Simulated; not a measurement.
Reactions of ClFGaH2N (`[NH2][Ga]([F])[Cl]`).

Computed with an electronic-structure code on PBE0-D4/def2-TZVP structures; ΔE is electronic, products minus reactants. CCSD(T)/CBS is the MP2 limit (def2-TZVPP, def2-QZVPP) plus CCSD(T) − MP2 in def2-TZVPP, frozen cores. This one scheme is used for every species. DFT in def2-TZVPP. For Br, Ga, Ge outer-core shells are correlated without core-valence functions, which leaves a few kJ/mol of doubt a bond. Scalar relativity is left out up to krypton. Each species was taken in one conformer, which may not be the lowest.

```tsv
reaction	CCSD(T)/CBS(def2) (eV)
`[NH2][Ga]([F])[Cl]` + H₂S → `[NH2][Ga]([F])[SH]` + HCl	?
`[NH2][Ga]([F])[Cl]` + `[SiH3][O][GeH]` → `[F][GaH][Cl]` + `[NH2][Ge][O][SiH3]`	-0.59
`[NH2][Ga]([F])[Cl]` + CH₃OH → `C[O][Ga]([NH2])[Cl]` + H–F	0.23
`[NH2][Ga]([F])[Cl]` + H–F → `[NH2][Ga]([F])[F]` + HCl	0.40
`[NH2][Ga]([F])[Cl]` + HBr → `[F][Ga]([Cl])[Br]` + NH₃	-0.76
`[NH2][Ga]([F])[Cl]` + H₂S → `[NH2][Ga]([SH])[Cl]` + H–F	?
```

(1) Fill in the missing values. (An estimate is asked.)

Largest T1 diagnostic: 0.014, for `[SiH3][O][GeH]`.

Results:

(1) The calculation gave: `[NH2][Ga]([F])[Cl]` + H₂S → `[NH2][Ga]([F])[SH]` + HCl: +0.24 eV; `[NH2][Ga]([F])[Cl]` + H₂S → `[NH2][Ga]([SH])[Cl]` + H–F: -0.15 eV.

Wall-clock times of runs on species here (2 to 10 atoms): PBE0-D4/def2-TZVPP single point (15 runs), 0.15 to 7.5 s each; PBE0-D4/def2-TZVP vibrational analysis (13 runs), 1.2 s to 1.9 min each. They ran on 2 to 4 threads of AMD EPYC 7R13 or Arm Neoverse V2 (where recorded). Some hosts were shared, and the program was a development build.
